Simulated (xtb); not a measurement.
The xtb input, for a C8H12 ring (from 1,5-cyclooctadiene) set to a septet with six unpaired electrons. This is a highly excited state, not the singlet ground state, and the geometry isn't relaxed for it:
```
$ xtb mol.xyz --gfn 2 --chrg 0 --uhf 6 --json

# file mol.xyz
20

C     -0.70828786    -1.71453506    -0.20008818
C      0.70628698    -1.71604758    -0.19410523
C      1.51785443    -0.59492883    -0.59285083
C      1.51405403     0.59168699     0.60567432
C      0.70828786     1.71453506     0.20008818
C     -0.70628698     1.71604758     0.19410523
C     -1.51785443     0.59492883     0.59285083
C     -1.51405403    -0.59168699    -0.60567432
H     -1.19959199    -2.50912615     0.34426658
H      1.19126860    -2.51168255     0.35437875
H      1.15724154    -0.09450629    -1.48685965
H      2.56158258    -0.86991102    -0.71728077
H      2.55727795     0.86443772     0.73893104
H      1.14482246     0.09204483     1.49659626
H      1.19959199     2.50912615    -0.34426658
H     -1.19126860     2.51168255    -0.35437875
H     -1.15724154     0.09450629     1.48685965
H     -2.56158258     0.86991102     0.71728077
H     -1.14482246    -0.09204483    -1.49659626
H     -2.55727795    -0.86443772    -0.73893104
```

Q: What total energy does GFN2-xTB in xtb 6.7.1 give?

A: -22.4440 Eh

Q: Give the dipole moment at the level GFN2-xTB.

A: 0.00 D

Q: What partial charges in atom order does GFN2-xTB give?

A: C1 -0.05, C2 -0.05, C3 -0.10, C4 -0.10, C5 -0.05, C6 -0.05, C7 -0.10, C8 -0.10, H9 0.04, H10 0.04, H11 0.07, H12 0.04, H13 0.04, H14 0.07, H15 0.04, H16 0.04, H17 0.07, H18 0.04, H19 0.07, H20 0.04
